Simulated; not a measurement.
`BB1CC1` + `C[SiH2]B[SiH3]` → `[SiH3]BB1CC1` + `B[SiH2]C`  (redistribution)

Gas-phase electronic energies from the program, PBE0-D4/def2-TZVP geometries. CCSD(T)/CBS adds triple-zeta CCSD(T) − MP2 to the extrapolated MP2 energy (def2 sets, frozen cores). Functionals use def2-TZVPP. B3LYP here is the variant with VWN-RPA as its local correlation; programs differ in this. One conformer a species, not always the lowest.

`BB1CC1`:

```xyz
10

B    -1.528   -0.889    0.758
B    -0.260   -0.150    0.129
C     1.255   -0.103   -0.226
C     0.394    1.063   -0.593
H    -2.226   -1.611    0.102
H    -1.830   -0.750    1.910
H     1.956    0.001    0.597
H     1.604   -0.765   -1.012
H     0.141    1.219   -1.637
H     0.493    1.985   -0.028
```

`C[SiH2]B[SiH3]`:

Z-matrix (Å, degrees):
```
C
Si 1 1.876
H 1 1.092 2 110.8
H 1 1.093 2 110.8 3 119.7
H 1 1.092 2 111.1 3 -120.3
B 2 2.005 1 115.3 3 -55.0
H 2 1.492 1 109.9 3 177.4
H 2 1.499 1 109.6 3 60.3
Si 6 2.005 2 123.1 1 17.1
H 6 1.198 2 118.2 1 -162.6
H 9 1.488 6 115.4 2 153.9
H 9 1.490 6 113.4 2 28.1
H 9 1.497 6 104.2 2 -88.0
```

`[SiH3]BB1CC1`:

```xyz
13

Si   -0.540   -0.543   -2.188
B     0.241   -1.276   -0.478
B     0.297   -0.226    0.693
C    -0.404    0.583    1.832
C     0.955    1.005    1.394
H    -0.953    0.885   -2.096
H     0.463   -0.653   -3.287
H    -1.741   -1.337   -2.577
H     0.593   -2.418   -0.478
H    -0.513    0.081    2.788
H    -1.260    1.188    1.552
H     1.801    0.802    2.043
H     1.061    1.910    0.804
```

`B[SiH2]C`:

```xyz
10

B    -1.846    0.143    0.121
Si   -0.025   -0.333   -0.583
C     1.430    0.218    0.464
H    -2.032    0.694    1.167
H    -2.816   -0.140   -0.522
H     0.100    0.236   -1.960
H     0.001   -1.821   -0.739
H     1.372   -0.216    1.465
H     2.378   -0.087    0.016
H     1.440    1.306    0.571
```

```
             level  ΔE (kJ/mol)  difference from CCSD(T)/CBS
         r2SCAN-D4         -9.7                         -1.9
           PBE0-D4         -7.9                         -0.1
          B3LYP-D4         -7.3                          0.5
           ωB97X-V         -5.6                          2.2
               PBE        -10.3                         -2.5
            r2SCAN         -9.9                         -2.1
              PBE0         -8.7                         -0.9
             B3LYP         -8.8                         -1.0
     HF/def2-TZVPP         -3.2                          4.6
    MP2/def2-TZVPP         -9.7                         -1.9
SCS-MP2/def2-TZVPP         -8.4                         -0.6
   CCSD/def2-TZVPP         -7.1                          0.7
     HF/def2-QZVPP         -3.3                          4.5
SCS-MP2/def2-QZVPP         -7.8                          0.0
      HF/CBS(def2)         -3.3                          4.5
     MP2/CBS(def2)         -8.7                         -0.9
       CCSD(T)/CBS         -7.8                            0
```

Largest T1 diagnostic among the species: 0.016.

In def2-TZVPP, CCSD(T) changes the Hartree–Fock value by −5.5 kJ/mol (the triples alone add −1.7 kJ/mol) and MP2 changes it by −6.4 kJ/mol.

CCSD(T)/CBS has its own doubt, a few kJ/mol and more with outer-core shells, so smaller differences from it don't rank the levels.

Wall times of runs on species here (10 to 13 atoms): PBE0-D4/def2-TZVPP single point (4 runs), 2.1 to 4.9 s each on 2 to 4 threads; B3LYP-D4/def2-TZVPP single point (4 runs), 3.2 to 8.5 s each on 2 to 4 threads; wB97X-V/def2-TZVPP single point (4 runs), 6.5 to 14 s each on 2 to 4 threads; MP2/def2-QZVPP single point (4 runs), 17 to 40 s each on 2 to 4 threads; PBE0-D4/def2-TZVP vibrational analysis (2 runs), 82 s to 1.7 min each on 2 threads; CCSD(T)/def2-TZVPP single point (4 runs), 36 s to 3.1 min each on 2 to 4 threads. They ran on various AMD EPYC and Arm Neoverse processors. The hosts were shared, so the times are rough. The program was a development build.
